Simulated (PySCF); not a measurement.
Choosing a molecule for a target property.

Each SMILES stands for a single optimised conformer of the isolated species, non-relativistic unless stated. Electronic properties by PySCF.

Dipoles, sizes and rotational constants follow the conformer. The torsions of the flexible species, by atom-mapped SMILES:
- `[CH3:1][C:2]([CH3:3])([F:4])[SiH2:5][SiH3:6]`: C1–C2–Si5–Si6 -64°
- `[O:1]=[CH:2][O:3][CH2:4]/[CH:5]=[CH:6]\[SiH2:7][Cl:8]`: O1–C2–O3–C4 -1°, C2–O3–C4–C5 -76°, O3–C4–C5–C6 107°, C5–C6–Si7–Cl8 -125°

Question: Wanted: electronic spatial extent ⟨r²⟩ about the centre of nuclear charge above 1500 bohr² (CAM-B3LYP/def2-SVPD) and dipole moment above 1 D (CAM-B3LYP/def2-SVPD), at GFN2-xTB geometries. Which candidate meets both?
A. `C(F)([SiH2][SiH3])(C)C`
B. `Fc1ccc2snnc2c1`
C. `[SiH3]C#P`
D. `Fc1cccc2snnc12`

Answer: B. Computed values:
```
               species  electronic spatial extent ⟨r²⟩ about the centre of nuclear charge  dipole moment
             [SiH3]C#P                                                          444 bohr²         0.27 D
C(F)([SiH2][SiH3])(C)C                                                         1125 bohr²         1.71 D
        Fc1cccc2snnc12                                                         1404 bohr²         4.68 D
        Fc1ccc2snnc2c1                                                         1530 bohr²         3.30 D
```

Question: Wanted: static isotropic polarisability between 70 au and 90 au (CAM-B3LYP/def2-SVPD) and smallest rotational constant above 1 GHz (GFN2-xTB), at GFN2-xTB geometries. Which candidate meets both?
A. `[SiH3]C#P`
B. `CC(C)(F)[SiH2][SiH3]`
C. `C(#CC)P1C=C1`
D. `Fc1cccc2snnc12`

Answer: C. Computed values:
```
             species  static isotropic polarisability  smallest rotational constant
           [SiH3]C#P                          63.4 au                     2.682 GHz
        C(#CC)P1C=C1                          81.0 au                     1.344 GHz
CC(C)(F)[SiH2][SiH3]                          94.8 au                     1.206 GHz
      Fc1cccc2snnc12                          98.0 au                     0.740 GHz
```

Question: Wanted: HOMO–LUMO gap below 8 eV (CAM-B3LYP/def2-SVPD) and lowest singlet excitation below 5 eV (TDDFT CAM-B3LYP/def2-SVPD), at GFN2-xTB geometries. Which candidate meets both?
A. `CC(C)(F)[SiH2][SiH3]`
B. `Fc1cccc2snnc12`
C. `[SiH3]C#P`
D. `O=COC/C=C\[SiH2]Cl`
E. `CC#CP1C=C1`

Answer: B. Computed values:
```
             species  HOMO–LUMO gap  lowest singlet excitation
      Fc1cccc2snnc12        7.52 eV                    3.92 eV
           [SiH3]C#P        8.59 eV                    4.03 eV
          CC#CP1C=C1        8.89 eV                    5.32 eV
  O=COC/C=C\[SiH2]Cl        9.64 eV                    5.92 eV
CC(C)(F)[SiH2][SiH3]       10.03 eV                    6.98 eV
```

Run times: 6 timed runs behind this (TDDFT CAM-B3LYP/def2-SVPD; inputs of 6 to 17 atoms) took 5.2 s to 2.3 min of wall time each (median 89 s), on one thread of various Arm Neoverse and Intel Xeon processors (where recorded). Some hosts were shared with other jobs.
